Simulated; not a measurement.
Z-matrix (Å, degrees):
```
C
O 1 1.397
H 1 1.095 2 110.1
H 1 1.095 2 110.1 3 -118.9
H 1 1.097 2 112.7 3 120.9
Al 2 1.680 1 135.4 3 -121.1
C 6 1.949 2 121.8 1 6.8
O 6 1.689 2 120.2 1 -172.4
Cl 6 2.856 2 104.2 1 -31.3
H 7 1.089 6 116.2 2 174.6
H 7 1.089 6 118.0 2 42.0
H 8 0.956 6 122.9 2 5.1
```

Charge 0, multiplicity 1.

Q: List the B3LYP/def2-TZVPP orbital energies in eV (the Gaussian-basis code of the program). (Estimate.)

A: Computed: Occupied: -2762.54, -1524.24, -520.09, -520.04, -277.98, -277.83, -257.24, -196.33, -196.10, -196.09, -112.25, -72.99, -72.82, -72.80, -27.06, -26.55, -23.18, -18.36, -17.95, -13.86, -13.04, -12.25, -12.15, -11.99, -11.59, -10.34, -9.43, -9.05, -8.39, -8.24, -7.94, -7.48. Lowest empty: -0.72, -0.05, 0.88, 0.99, 1.73, 1.83, 2.35, 2.70.

B3LYP here is the variant with VWN-RPA as its local correlation; programs differ in this.
